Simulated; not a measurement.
Search for a first-order saddle point of CH₄BF₂N, closed shell.

The input file, in.yaml:

```yaml
crystal:
  periodic: [false, false, false]
  atoms:
    - {symbol: B, position_ang: [-0.502007, -0.815196, 0.150464]}
    - {symbol: H, position_ang: [0.720286, -0.960591, 0.543584]}
    - {symbol: F, position_ang: [-0.779203, -1.668541, -0.863246]}
    - {symbol: F, position_ang: [-1.318693, -0.819510, 1.245335]}
    - {symbol: N, position_ang: [-0.557307, 0.767666, -0.384386]}
    - {symbol: C, position_ang: [0.745566, 0.694118, -0.311857]}
    - {symbol: H, position_ang: [-0.959884, 1.348896, 0.350397]}
    - {symbol: H, position_ang: [1.366732, 1.304588, 0.365333]}
    - {symbol: H, position_ang: [1.284509, 0.148471, -1.095524]}
basis:
  gaussian: {orbitals: def2-TZVP}
hamiltonian: {xc: pbe0, dispersion: d4}
saddle:
  f_tol: 0.01
  max_steps: 50
  order_check: false
  mode_guess:
    - [-0.2463, 0.4404, -0.1895]
    - [0.1469, 0.4918, -0.1432]
    - [0.1063, 0.0008, 0.0600]
    - [0.1276, -0.0789, 0.0816]
    - [-0.1354, -0.0865, -0.0553]
    - [0.0042, -0.4733, 0.2361]
    - [-0.0035, -0.0451, -0.0214]
    - [-0.0317, -0.2416, 0.0842]
    - [0.0321, -0.0075, -0.0524]
```

An equivalent command:

```bash
dft run in.yaml --threads 4 --pin off --events-out ev --progress --plain
```

The run's output:

```
Functional definition: PBE0
  name "PBE0"
  cite "Adamo & Barone, J. Chem. Phys. 110, 6158 (1999) doi:10.1063/1.478522"
  cite "Perdew, Burke & Ernzerhof, Phys. Rev. Lett. 77, 3865 (1996) doi:10.1103/PhysRevLett.77.3865"
  parent pbe
  parameter a = 0.25
  parameter kappa = 0.804
  parameter beta = 0.06672455060314922
  exchange = (1 - a)*pbe_x(kappa = kappa, mu = beta*pi^2/3) + a*exact_x
  correlation = pbe_c(beta = beta)
992 factors; their error is unknown
mean field evaluation 1: about -8692.5268 eV, gradient 5.7e1 eV
mean field evaluation 2: about -8686.5753 eV, gradient 7.9e1 eV
mean field evaluation 4: about -8698.0332 eV, gradient 3.4e0 eV
mean field evaluation 8: about -8698.0511 eV, gradient 5.0e-2 eV
mean field evaluation 16: about -8698.0667 eV, gradient 9.7e-5 eV
mean field -8698.06673524 eV, -319.6480567589 hartree, gradient 2.1e-5 eV, S^2 0.000000; 0 other end points of the search recorded, 0 dependent functions left out
the calculation of the forces begins
reference -8698.06676431 eV, -319.6480578269 hartree; 20, 20 occupied and 159, 159 virtual orbitals, 992 factors
these checks for a lower state are left out or cut short: stability, starts, cluster_reference, orbital_swaps, neighbouring_geometries, increment
992 factors; their error is unknown
mean field -8698.06532712 eV, -319.6480050114 hartree, gradient 1.3e-6 eV, S^2 0.000000; 0 other end points of the search recorded, 0 dependent functions left out
the calculation of the forces begins
reference -8698.06535618 eV, -319.6480060792 hartree; 20, 20 occupied and 159, 159 virtual orbitals, 992 factors
these checks for a lower state are left out or cut short: stability, starts, cluster_reference, orbital_swaps, neighbouring_geometries, increment
992 factors; their error is unknown
mean field evaluation 32: about -8698.0643 eV, gradient 1.4e-6 eV
mean field -8698.06427278 eV, -319.6479662649 hartree, gradient 1.4e-6 eV, S^2 0.000000; 0 other end points of the search recorded, 0 dependent functions left out
the calculation of the forces begins
reference -8698.06430183 eV, -319.6479673327 hartree; 20, 20 occupied and 159, 159 virtual orbitals, 992 factors
saddle step   1: F+E_penalty+E_count = -8698.18087404 eV  max|allowed force component| = 2.633e-1 eV/Å  curvature = -6.8578 eV/Å²  mode residual = 7.99e-1 eV/Å²  Δτ_max = 0.0000 Å  (1 rotations, 3 force calls, 74 SCF iters)  cluster: 3 rotations left out, max|force component along them| = 4.789e-7 eV/Å
saddle step   2: F+E_penalty+E_count = -8698.18251237 eV  max|allowed force component| = 2.307e-1 eV/Å  curvature = -7.7358 eV/Å²  mode residual = 8.99e-1 eV/Å²  Δτ_max = 0.0393 Å  (1 rotations, 3 force calls, 79 SCF iters)  cluster: 3 rotations left out, max|force component along them| = 7.829e-8 eV/Å
saddle step   3: F+E_penalty+E_count = -8698.18578311 eV  max|allowed force component| = 9.920e-2 eV/Å  curvature = -7.3554 eV/Å²  mode residual = 5.55e-1 eV/Å²  Δτ_max = 0.0202 Å  (1 rotations, 3 force calls, 80 SCF iters)  cluster: 3 rotations left out, max|force component along them| = 5.708e-8 eV/Å
saddle step   4: F+E_penalty+E_count = -8698.18639548 eV  max|allowed force component| = 6.927e-2 eV/Å  curvature = -7.2928 eV/Å²  mode residual = 5.28e-1 eV/Å²  Δτ_max = 0.0040 Å  (1 rotations, 3 force calls, 81 SCF iters)  cluster: 3 rotations left out, max|force component along them| = 5.701e-8 eV/Å
saddle step   5: F+E_penalty+E_count = -8698.18692129 eV  max|allowed force component| = 4.386e-2 eV/Å  curvature = -7.2876 eV/Å²  mode residual = 7.89e-1 eV/Å²  Δτ_max = 0.0069 Å  (1 rotations, 3 force calls, 79 SCF iters)  cluster: 3 rotations left out, max|force component along them| = 5.765e-8 eV/Å
saddle step   6: F+E_penalty+E_count = -8698.18737843 eV  max|allowed force component| = 4.018e-2 eV/Å  curvature = -7.3218 eV/Å²  mode residual = 6.35e-1 eV/Å²  Δτ_max = 0.0074 Å  (1 rotations, 3 force calls, 79 SCF iters)  cluster: 3 rotations left out, max|force component along them| = 5.871e-8 eV/Å
saddle step   7: F+E_penalty+E_count = -8698.18756031 eV  max|allowed force component| = 2.813e-2 eV/Å  curvature = -7.3563 eV/Å²  mode residual = 9.37e-1 eV/Å²  Δτ_max = 0.0056 Å  (1 rotations, 3 force calls, 79 SCF iters)  cluster: 3 rotations left out, max|force component along them| = 5.883e-8 eV/Å
saddle step   8: F+E_penalty+E_count = -8698.18761055 eV  max|allowed force component| = 1.877e-2 eV/Å  curvature = -7.3541 eV/Å²  mode residual = 4.44e-1 eV/Å²  Δτ_max = 0.0013 Å  (1 rotations, 3 force calls, 80 SCF iters)  cluster: 3 rotations left out, max|force component along them| = 5.970e-8 eV/Å
saddle step   9: F+E_penalty+E_count = -8698.18759617 eV  max|allowed force component| = 1.373e-2 eV/Å  curvature = -7.3260 eV/Å²  mode residual = 6.80e-1 eV/Å²  Δτ_max = 0.0009 Å  (1 rotations, 3 force calls, 81 SCF iters)  cluster: 3 rotations left out, max|force component along them| = 6.037e-8 eV/Å
saddle step  10: F+E_penalty+E_count = -8698.18758760 eV  max|allowed force component| = 8.301e-3 eV/Å  curvature = -7.1074 eV/Å² (error put at 0.0049; -7.1121 at half of saddle.amplitude)  mode residual = 2.94e-1 eV/Å²  Δτ_max = 0.0018 Å  (1 rotations, 11 force calls, 268 SCF iters)  cluster: 3 rotations left out, max|force component along them| = 6.128e-8 eV/Å
Total energy: -8698.18761655 eV, -319.6524990650 hartree
Atom 0 at    -0.492632    -0.810565     0.157353 Å, force     0.004732     0.001668     0.001898 eV/Å
Atom 1 at     0.723940    -0.941369     0.546255 Å, force    -0.001737     0.004848    -0.002756 eV/Å
Atom 2 at    -0.755955    -1.665202    -0.858179 Å, force    -0.001702    -0.002573    -0.002792 eV/Å
Atom 3 at    -1.310253    -0.820222     1.248917 Å, force     0.003742     0.000792    -0.001555 eV/Å
Atom 4 at    -0.565201     0.785864    -0.400570 Å, force    -0.004099     0.003818     0.004613 eV/Å
Atom 5 at     0.735955     0.682388    -0.314192 Å, force     0.002236    -0.008301     0.001323 eV/Å
Atom 6 at    -0.953222     1.360380     0.341456 Å, force    -0.001117     0.001781    -0.002665 eV/Å
Atom 7 at     1.352960     1.251389     0.385227 Å, force    -0.002821    -0.001365    -0.000166 eV/Å
Atom 8 at     1.264407     0.157238    -1.106167 Å, force     0.000765    -0.000668     0.002100 eV/Å
Dipole moment:     0.675582     0.760035     0.054186 e Å

[the SCF lines of later steps are left out]
```

The lines “mean field evaluation” count trial sets of orbitals through the whole run, from several starts and some on an approximate energy, so they need not fall steadily or lie above the final value.

The run took about 50 s on 4 CPU threads (shared host).
